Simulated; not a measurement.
Trial structure: H8Si4, drawn as [SiH3][Si][SiH2][SiH3].

```xyz
12

Si     0.8004    -0.7209     1.5920
Si    -0.4901    -1.4971    -0.0557
Si    -1.8156     0.1451    -0.7845
Si     1.9974     1.0011     0.8257
H      0.3588    -1.9652    -1.1611
H     -1.3121    -2.6092     0.4436
H     -0.9864     1.2482    -1.2919
H     -2.6471     0.6283     0.3275
H     -2.6766    -0.3621    -1.8630
H      2.8656     1.5123     1.8966
H      2.8199     0.5545    -0.3082
H      1.0859     2.0649     0.3790
```
Charge 0, spin multiplicity 1.

Task: Describe the outcome of relaxing it with PBE-D3(BJ)/def2-TZVP, restricted.

Result: After 26 energy evaluations the energy has fallen by 25.8 kcal/mol and it rearranges. Against the intended bonding: Newly counted as bonds: Si1–H8 (3.91 → 1.73 Å). The end point (C1): minimum.

Final geometry:
Bond lengths (Å): Si1–Si2 2.372, Si1–Si4 2.391, Si1–H8 1.728, Si2–Si3 2.291, Si2–H5 1.492, Si2–H6 1.494, Si3–H7 1.491, Si3–H8 1.658, Si3–H9 1.494, Si4–H10 1.500, Si4–H11 1.504, Si4–H12 1.500; angles (°): Si2–Si1–Si4 88.2, Si2–Si1–H8 89.1, Si4–Si1–H8 90.2, Si1–Si2–Si3 70.7, Si1–Si2–H5 120.0, Si1–Si2–H6 120.4, Si3–Si2–H5 112.4, Si3–Si2–H6 114.1, H5–Si2–H6 112.1, Si2–Si3–H7 123.0, Si2–Si3–H8 93.7, Si2–Si3–H9 120.6, H7–Si3–H8 103.2, H7–Si3–H9 112.0, H8–Si3–H9 94.5, Si1–Si4–H10 105.0, Si1–Si4–H11 117.7, Si1–Si4–H12 111.3, H10–Si4–H11 107.0, H10–Si4–H12 108.1, H11–Si4–H12 107.2, Si1–H8–Si3 105.6.

Another start of this set ends 27.7 kcal/mol lower at this level ([SiH2]1[SiH2][SiH2][SiH2]1; D2d). Bonds are judged by distance (1.2 times the sum of covalent radii, 1.32 for bridging hydrogen, 1.5 where pieces are held stiffly; atoms across a flat four-ring of two O, N, S or halogen bridges, and doubly bridged s-block atoms, are not joined).
